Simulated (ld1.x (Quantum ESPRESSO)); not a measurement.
What one change does to a pseudopotential (curium (Cm), ultrasoft)

```json
{
 "Element": "Cm (Z = 96)",
 "Generator": "ld1.x (Quantum ESPRESSO) 7.5",
 "Type": "ultrasoft",
 "Functional": "PBE",
 "Relativity": "scalar-relativistic",
 "Frozen core": "[Xe] 4f14 5d10",
 "Valence charge": "18",
 "Reference configuration": "5f7 6s2 6p6 6d1 7s1.5 7p0.5",
 "Partial waves": "6s (bound): rcut 1.70, rcutus 1.90 bohr; 7s (bound): rcut 1.70, rcutus 1.90 bohr; 6p (bound): rcut 2.20, rcutus 2.35 bohr; 7p (bound): rcut 2.20, rcutus 2.35 bohr; 6d (bound): rcut 3.00, rcutus 3.80 bohr; 6d channel at 0.3 Ry: rcut 3.00, rcutus 3.80 bohr; 5f (bound): rcut 1.00, rcutus 1.30 bohr; 5f channel at -0.1 Ry: rcut 1.00, rcutus 1.30 bohr",
 "Local potential": "all-electron potential smoothed inside 3.10 bohr (lloc = -1)",
 "Core correction": "none",
 "Augmentation charge": "PSQ, radius 1.00 bohr"
}
```

All-electron outer shells of the reference configuration (PBE, scalar-relativistic, ld1.x):

```
shell  level (eV)  outermost node (bohr)  outermost maximum (bohr)
   5p     -248.30                   0.38                      0.65
   5d     -121.85                   0.40                      0.73
   6s      -56.87                   0.72                      1.23
   6p      -26.76                   0.82                      1.49
   5f       -7.60                   0.40                      0.91
   7s       -5.03                   1.60                      3.23
   6d       -2.62                   0.98                      2.22
   7p       -1.48                   2.05                      4.70
```

Change: wave 6d channel at 0.3 Ry: rcut 3.00, rcutus 3.80 bohr becomes 6d channel at -0.17 Ry: rcut 3.00, rcutus 3.80 bohr.

Cutoffs: the cutoffs (Ry, on a coarse ladder) from which the occupation-weighted sum of valence levels, in a spherical-Bessel basis at the reference potential, stays within 10 and 1 mRy of its value at 400 Ry; they do not see the model core or the augmentation charge, which bear on the density cutoff. Errors are all-electron minus pseudo energies relative to the spin-unpolarised reference configuration.

Task: How do hardness, ghosts and transferability respond?

Result: The potential gets neither clearly harder nor softer (110 Ry and 180 Ry → 110 Ry and 180 Ry); the number of tests that count goes from 7 to 6; of the 6 tests that both files solve, the error grows in 1 and shrinks in 1 by more than 15 % and 0.3 meV (median size 2.1 → 2.0 meV); neither file shows a bound ghost at the reference potential, the only one tested.

```tsv
quantity	base	changed
cutoff, loose	110 Ry	110 Ry
cutoff, tight	180 Ry	180 Ry
bound ghosts	none	none
tests counted (converged, no solver errors)	7 of 7	6 of 7
error for 5f7 6s2 6p6 6d1 7s2 7p0, meV [ΔE -1.74 eV]	+1.9	+1.8
error for 5f7 6s2 6p6 6d1 7s1 7p0, meV [ΔE 5.40 eV]	-2.4	-1.8
error for 5f6 6s2 6p6 6d0 7s0 7p0, meV [ΔE 75.32 eV]	+214	+214
error for 5f7 6s2 6p6 6d1.5 7s1.5 7p0, meV [ΔE -0.47 eV]	-0.6	-0.4
error for 5f7 6s2 6p6 6d1 7s0 7p2, meV [ΔE 5.60 eV]	+0.2	+2.2
error for 5f7 6s2 6p6 6d0 7s0 7p0, meV [ΔE 36.97 eV]	-7.0	-7.0
s: phases at 4.12 bohr within 0.05 rad from the reference energy up to (Ry; the scan ends near 5)	1.5	1.5
p: phases at 4.12 bohr within 0.05 rad from the reference energy up to (Ry; the scan ends near 5)	2.7	2.7
d: phases at 4.12 bohr within 0.05 rad from the reference energy up to (Ry; the scan ends near 5)	0.8	0.9
f: phases at 4.12 bohr within 0.05 rad from the reference energy up to (Ry; the scan ends near 5)	2.9	2.9
lowest overlap eigenvalue by channel	s 0.32, p 0.16, d 0.37, f 1.00	s 0.32, p 0.16, d 0.93, f 1.00
```

Base: ld1.x printed “convergence not achieved” for 1 of the counted tests; its residual had stalled under 1e-8, short of the target of 1e-14. Changed file: Tests not counted: 5f7 6s2 6p6 6d1 7s0 7p0 (pseudo-atom not self-consistent, printed error +0.2 meV). ld1.x printed “convergence not achieved” for 1 of the counted tests; its residual had stalled under 1e-8, short of the target of 1e-14.

Cost: of two timed runs behind this, the shorter took 4.5 s of wall time and the longer 6.4 s, on one thread (processor not recorded).
